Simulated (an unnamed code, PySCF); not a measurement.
Stretching the O4–H5 bond in H5InO2 (SMILES O.[OH][InH2]) (multiplicity 1 held, fragments rigid). Energies count from the point at 0.961 Å.
Geometry at that point (charge 0, multiplicity 1):
| atom | x (Å) | y (Å) | z (Å) |
|---|---|---|---|
| In | 0.4201 | -0.2189 | -0.1392 |
| H | 0.7427 | -1.6827 | 0.6963 |
| H | 1.3773 | 0.9660 | -0.9266 |
| O | -1.5639 | -0.0458 | -0.7180 |
| H | -2.0730 | -0.8612 | -0.7017 |
| O | -0.7531 | 1.1936 | 1.4167 |
| H | -1.4861 | 0.9747 | 0.7855 |
| H | -0.6080 | 2.1458 | 1.3756 |

U- levels take the lowest unrestricted solution at each point, which mixes spins at long bonds. Left out are points that failed, MP2 points that dive below the minimum, coupled-cluster points behind a jump of the amplitudes or a sharp parting from full CI or MRCI, small-basis points behind a change of solution, and semi-empirical points at long bonds. Levels need not reach the same state.

Rows in 3-21G, LANL2DZ carry no dispersion term and start afresh at each structure; the Pople sets are all-electron and without relativity. LANL2DZ brings its own core potentials from Na on.

Run with the unnamed code with Gaussian orbitals; PySCF for 3-21G rows, LANL2DZ rows.  In def2 rows elements past Kr take small-core potentials, without spin–orbit coupling.

Energies in kcal/mol.

| R (Å) | R-HF/3-21G | U-r2SCAN/def2-TZVPP | U-B3LYP/LANL2DZ | U-wB97X-V/def2-TZVPP |
|---|---|---|---|---|
| 0.769 | 38.4 | 35.3 | 41.7 | 35.4 |
| 0.865 | 8.0 | 6.7 | … | 6.7 |
| 0.961 | 0.0 | 0.0 | 0.0 | 0.0 |
| 1.058 | 3.9 | 4.6 | 2.8 | 4.9 |
| 1.154 | 14.0 | 14.9 | … | 15.7 |
| 1.298 | 34.4 | 34.4 | 29.7 | 36.2 |
| 1.442 | 56.9 | 54.7 | 49.0 | 57.7 |
| 1.682 | 92.9 | 84.4 | 78.6 | 90.2 |
| 1.923 | 124.1 | 101.0 | 96.9 | 107.8 |
| 2.211 | 154.7 | 110.4 | 106.6 | 115.6 |
| 2.596 | 185.7 | 115.1 | left out | 118.6 |
| 3.076 | 212.7 | 116.8 | left out | 119.3 |

Q: Some entries are withheld; supply them.

A: 
- 0.865, U-B3LYP/LANL2DZ: 9.3
- 1.154, U-B3LYP/LANL2DZ: 11.7

Doubts at one or more of the structures used: a restricted determinant that unrestricted orbitals would lower (R-HF/3-21G); a spin-contaminated determinant (U-r2SCAN/def2-TZVPP, U-B3LYP/LANL2DZ, U-wB97X-V/def2-TZVPP).
